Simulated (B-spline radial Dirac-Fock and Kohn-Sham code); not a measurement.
**Rn⁶⁺: M5-N45N45 lines in intermediate coupling**

System: Rn⁶⁺, 1s2 2s2 2p6 3s2 3p6 3d10 4s2 4p6 4d10 4f14 5s2 5p6 5d10 6s2.

Model: ΔSCF Dirac-Fock with Breit, self-energy and vacuum polarisation, finite nucleus, configuration average. Program: a radial finite-basis atomic code. The two-hole levels come from diagonalising the Coulomb interaction among the jj configurations; intensities are independent-particle Coulomb rates. Kinetic energies are from the vacuum level. Correlation energy is missing from these numbers.

```csv
kinetic energy (eV),J,leading jj holes (weight),leading LS term (weight),intensity (%)
1627.8,0,N4N4 (0.98),¹S0 (0.52),0.3
1638.7,2,N4N4 (0.99),³F2 (0.59),0.6
1663.5,4,N4N5 (0.99),¹G4 (0.87),21.6
1664.3,1,N4N5 (1.00),³P1 (1.00),6.3
1666.2,2,N4N5 (0.99),³P2 (0.51),9.8
1670.4,3,N4N5 (1.00),³F3 (1.00),10.3
1686.2,0,N5N5 (0.98),³P0 (0.52),5.4
1694.8,2,N5N5 (1.00),¹D2 (0.49),19.0
1698.7,4,N5N5 (0.99),³F4 (0.87),26.6
```

The strongest line, by its leading LS label ³F4, lies at 1698.7 eV. The mean weight of the leading component is 0.99 in jj and 0.71 in LS coupling, so jj labels describe these levels better.

Values without a named source are computed, but for edge energies of neutral atoms, which are taken from tables.
